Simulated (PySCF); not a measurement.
C7H6S.
SMILES: `CC#Cc1cccs1`

Computed with PySCF at wB97X-D/def2-SVPD, non-relativistic, on one gas-phase PBE0-D3(BJ)/def2-SVP geometry that isn't relaxed in the solvent. The solvent is an IEF-PCM continuum (van der Waals radii × 1.2), and excitations are vertical TDDFT with non-equilibrium linear response and a frozen core. Only the electrostatic response of the medium enters.

Gas-phase singlets (H = HOMO, L = LUMO):

```csv
state,E (eV),λ (nm),f,leading configurations
S1,4.791,259,0.309,H→L 92%
S2,5.406,229,0.000,H-2→L 74%
S3,5.555,223,0.000,"H→L+1 40%, H→L+3 23%, H-2→L 17%"
S4,5.598,221,0.079,"H-1→L 83%, H→L+4 11%"
S5,6.050,205,0.000,"H→L+1 33%, H→L+3 22%, H→L+5 14%"
```

Question: Give the list for benzene (ε = 2.271), n² = 2.25.

Answer: 
```tsv
state	E (eV)	λ (nm)	f	leading configurations	change by rank (eV)
S1	4.689	264	0.419	H→L 94%	-0.102
S2	5.420	229	0.000	H-2→L 77%	+0.014
S3	5.546	224	0.126	H-1→L 87%, H→L+4 8%	-0.009
S4	5.569	223	0.000	H→L+1 43%, H→L+3 20%, H-2→L 15%	-0.029
S5	6.052	205	0.000	H→L+1 34%, H→L+3 22%, H→L+2 16%	+0.002
```

Question: How does the list change in chloroform (ε = 4.711)?

Answer: 
```json
{"state": "S1", "E (eV)": "4.700", "λ (nm)": "264", "f": "0.410", "leading configurations": "H→L 94%", "change by rank (eV)": "-0.091"}
{"state": "S2", "E (eV)": "5.431", "λ (nm)": "228", "f": "0.000", "leading configurations": "H-2→L 78%", "change by rank (eV)": "+0.025"}
{"state": "S3", "E (eV)": "5.559", "λ (nm)": "223", "f": "0.123", "leading configurations": "H-1→L 87%, H→L+4 8%", "change by rank (eV)": "+0.004"}
{"state": "S4", "E (eV)": "5.581", "λ (nm)": "222", "f": "0.000", "leading configurations": "H→L+1 43%, H→L+3 18%, H-2→L 14%", "change by rank (eV)": "-0.017"}
{"state": "S5", "E (eV)": "6.055", "λ (nm)": "205", "f": "0.001", "leading configurations": "H→L+1 37%, H→L+3 21%, H→L+2 15%", "change by rank (eV)": "+0.005"}
```

Question: The ground-state energy changes by -0.131 eV from gas to chloroform. By how much does the total energy of gas-phase S1 change?

Answer: E(S1) = E(S0) + excitation energy, so it changes by -0.131 − 0.091 = -0.222 eV: it is lowered more than the ground state, which is what a red shift means. This is the vertical state, with the slow part of the continuum still set for S0.

Question: How do the frontier levels move from gas to chloroform?

Answer: 
```json
{"orbital": "LUMO+2", "gas (eV)": "2.18", "solvent (eV)": "2.17", "change (eV)": "-0.01"}
{"orbital": "LUMO+1", "gas (eV)": "2.04", "solvent (eV)": "2.01", "change (eV)": "-0.03"}
{"orbital": "LUMO", "gas (eV)": "0.63", "solvent (eV)": "0.55", "change (eV)": "-0.08"}
{"orbital": "HOMO", "gas (eV)": "-8.00", "solvent (eV)": "-8.08", "change (eV)": "-0.08"}
{"orbital": "HOMO-1", "gas (eV)": "-9.15", "solvent (eV)": "-9.25", "change (eV)": "-0.10"}
{"orbital": "HOMO-2", "gas (eV)": "-9.50", "solvent (eV)": "-9.59", "change (eV)": "-0.09"}
{"orbital": "HOMO-3", "gas (eV)": "-10.59", "solvent (eV)": "-10.68", "change (eV)": "-0.09"}
```

The HOMO–LUMO gap goes from 8.63 to 8.63 eV.

Note: wB97X-D ran without an empirical dispersion term, which enters the total energy and its gradient alone.

Run times: 3 timed runs behind this (TDDFT wB97X-D/def2-SVPD; inputs of 14 atoms) took 88 s to 2.8 min of wall time each, on one thread (processor not recorded).
